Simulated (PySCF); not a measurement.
Two species compared at the same levels of theory.

First species: C5H12OSSi.
SMILES: `[Si@H](CC(C)=C)(S)OC`

Second species: C₅H₁₀F₂SSi.
InChI=1S/C5H10F2SSi/c1-5(9,3-7)4(8)2-6/h2-3H2,1,9H3/t5-/m0/s1

Levels: PBE0/pcSseg-1 for dipole moment, HOMO energy, LUMO energy and HOMO–LUMO gap; GFN2-xTB for rotational constant A and rotational constant C. Geometries: GFN2-xTB. All species are isolated and taken at one optimised geometry, non-relativistic unless stated; the electronic structure was computed with PySCF and density fitting.

Dipoles, sizes and rotational constants follow the conformer. The torsions of the flexible species, by atom-mapped SMILES:
- `[CH2:1]=[C:2]([CH3:3])[CH2:4][Si@@H:5]([SH:6])[O:7][CH3:8]`: C1–C2–C4–Si5 -94°, C2–C4–Si5–S6 57°, C4–Si5–O7–C8 -168°, H–S6–Si5–C4 -33°
- `[CH3:1][C@:2]([SiH3:3])([CH2:4][F:5])[C:6](=[S:7])[CH2:8][F:9]`: C1–C2–C4–F5 -68°, C1–C2–C6–S7 -25°, C2–C6–C8–F9 41°

Question: Which of the two has the higher dipole moment, and by how much?

Answer: The second: 1.95 D against 1.44 D, a difference of 0.51 D.

Question: Which of the two has the higher HOMO energy, and by how much?

Answer: The second: -6.63 eV against -7.00 eV, a difference of 0.37 eV.

Question: Which of the two has the higher HOMO–LUMO gap, and by how much?

Answer: The first: 7.00 eV against 4.22 eV, a difference of 2.78 eV.

Question: Which has the higher LUMO energy?

Answer: The first: 0.00 eV against -2.41 eV, a difference of 2.41 eV.

Question: Which of the two has the higher rotational constant A, and by how much?

Answer: The first: 2.210 GHz against 1.101 GHz, a difference of 1.109 GHz.

Question: Which has the higher rotational constant C?

Answer: The second: 0.943 GHz against 0.703 GHz, a difference of 0.240 GHz.

On the first: The dipole matches unit charges of opposite sign 0.30 Å apart (1 e·Å = 4.8032 D).

On the second: The dipole matches unit charges of opposite sign 0.41 Å apart (1 e·Å = 4.8032 D).

Run times: of two timed runs behind this (PBE0/pcSseg-1 NMR shielding; inputs of 19 to 20 atoms), the shorter took 82 s of wall time and the longer 92 s, on one thread of Arm Neoverse N1. The hosts were shared with other jobs, which can slow a run.
